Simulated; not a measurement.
Reactions of `C[SiH2][Se]C`.

Isolated molecules relaxed with PBE0-D4/def2-TZVP; ΔE leaves out vibrations. CCSD(T)/CBS adds triple-zeta CCSD(T) − MP2 to the extrapolated MP2 energy (def2 sets, frozen cores). This one scheme is used for every species. For Ga, Se outer-core shells are correlated without core-valence functions, which leaves a few kJ/mol of doubt a bond. Scalar relativity is left out up to krypton. Each species was taken in one conformer, which may not be the lowest.

(1) Order these by ΔE at CCSD(T)/CBS, lowest first. (Estimate.)
A. `C[SiH2][Se]C` + `FC(F)(F)C(Cl)Cl` → `C[SiH2]C(Cl)Cl` + `C[Se]C(F)(F)F`
B. `C[SiH2][Se]C` + `FCS[SiH2]Cl` → `C[Se][SiH2]Cl` + `C[SiH2]SCF`
C. `C[SiH2][Se]C` + `[CH3][Ga]([NH2])[OH]` → `C[Se][SiH2]O` + `[CH3][Ga]([CH3])[NH2]`
D. `C[SiH2][Se]C` + `N[SiH3]` → `C[SiH2]N[SiH3]` + `C[SeH]`

Largest T1 diagnostic: 0.013, for `[CH3][Ga]([NH2])[OH]`.

## Answers

(1) C (-4.3 kcal/mol), B (-1.1 kcal/mol), D (+1.3 kcal/mol), A (+18.5 kcal/mol).

Wall times of runs on species here (6 to 13 atoms): PBE0-D4/def2-TZVP relaxation (13 runs), 4 to 55 s each; PBE0-D4/def2-TZVP vibrational analysis (9 runs), 15 s to 3 min each. They ran on 2 to 4 threads of various Arm Neoverse and Intel Xeon processors (where recorded). Some hosts were shared, and the program was a development build.
